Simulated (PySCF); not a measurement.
NICS in isomers of C8H11PS.

NICS is the negative of the GIAO shielding at a point without a nucleus: at the ring centre (0) and 1 Å above and below it (1); zz is the component along the ring normal. Level: GIAO PBE0/pcSseg-1 (PySCF, non-relativistic, gas phase) on the GFN2-xTB geometries, one conformer each. Atom numbers follow the mapped SMILES.

Question: Order these rings by mean NICS(1)zz, lowest (most negative) first (ppm).
A. ring C5–C6–C7–C8–C9–C10 in `[CH3:1][P@H:2](=[S:3])[CH2:4][c:5]1[cH:6][cH:7][cH:8][cH:9][cH:10]1`
B. ring C3–C4–C5–C6–S7 in `[CH3:1][P:2]([c:3]1[cH:4][cH:5][cH:6][s:7]1)[CH:8]1[CH2:9][CH2:10]1`
C. ring C2–C3–C4–C5–C6–C10 in `[CH3:1][c:2]1[cH:3][cH:4][cH:5][c:6]([P@@H:7]([CH3:8])=[S:9])[cH:10]1`
D. ring C3–C4–P5–C6–C8–C9 in `[CH3:1][S:2][c:3]1[cH:4][p:5][c:6]([CH3:7])[cH:8][c:9]1[CH3:10]`
E. ring P4–C6–C8 in `[CH2:1]=[CH:2][CH2:3][P@:4]1(=[S:5])[C:6]([CH3:7])=[C:8]1[CH:9]=[CH2:10]`
F. ring C3–C4–P6–C9–C10 in `[CH2:1]=[CH:2][C:3]1=[C:4]([CH3:5])[P@:6]([CH3:7])(=[S:8])[CH:9]=[CH:10]1`

Answer: A (-28.6), C (-27.6), B (-25.7), D (-23.9), E (-12.7), F (-0.6).

```json
{"SMILES": "C[P@H](=S)Cc1ccccc1", "ring": "6-membered carbocycle; formal bonds all aromatic", "NICS(0)": "-8.6", "NICS(1)": "-11.2", "NICS(1)zz": "-28.6", "HOMA": "1.00", "rms pucker (Å)": "0.00", "ring atoms with four or more neighbours": "0"}
{"SMILES": "Cc1cccc([P@@H](C)=S)c1", "ring": "6-membered carbocycle; formal bonds all aromatic", "NICS(0)": "-8.4", "NICS(1)": "-11.4", "NICS(1)zz": "-27.6", "HOMA": "1.00", "rms pucker (Å)": "0.00", "ring atoms with four or more neighbours": "0"}
{"SMILES": "CP(c1cccs1)C1CC1", "ring": "5-membered ring with S; formal bonds all aromatic", "NICS(0)": "-12.1", "NICS(1)": "-11.1", "NICS(1)zz": "-25.7", "HOMA": "0.80", "rms pucker (Å)": "0.01", "ring atoms with four or more neighbours": "0"}
{"SMILES": "CSc1cpc(C)cc1C", "ring": "6-membered ring with P; formal bonds all aromatic", "NICS(0)": "-7.2", "NICS(1)": "-10.1", "NICS(1)zz": "-23.9", "HOMA": "0.93", "rms pucker (Å)": "0.01", "ring atoms with four or more neighbours": "0"}
{"SMILES": "C=CC[P@]1(=S)C(C)=C1C=C", "ring": "3-membered ring with P; formal bonds 1 double, 2 single", "NICS(0)": "-18.1", "NICS(1)": "-8.4", "NICS(1)zz": "-12.7", "HOMA": "–", "rms pucker (Å)": "0.00", "ring atoms with four or more neighbours": "1"}
{"SMILES": "C=CC1=C(C)[P@](C)(=S)C=C1", "ring": "5-membered ring with P; formal bonds 2 double, 3 single", "NICS(0)": "-0.5", "NICS(1)": "-3.2", "NICS(1)zz": "-0.6", "HOMA": "–", "rms pucker (Å)": "0.02", "ring atoms with four or more neighbours": "1"}
```

NICS(0) gives another order. The isotropic NICS(1) gives another order. Over the 4 rings with a HOMA value its correlation coefficient with NICS(1)zz is -0.56. HOMA uses Krygowski's 1993 parameters; it is left out where a ring has a four-coordinate atom, a triple bond, no multiple bond or a kind of bond without parameters. NICS(1) and NICS(1)zz are means over the two faces.

Timing: 6 timed runs behind this (PBE0/pcSseg-1 NMR shielding; inputs of 21 atoms) needed 50 to 88 s of wall time each (median 65 s), on one thread of Arm Neoverse V1 or Arm Neoverse V2 (where recorded). Some hosts were shared with other jobs, which can slow a run.
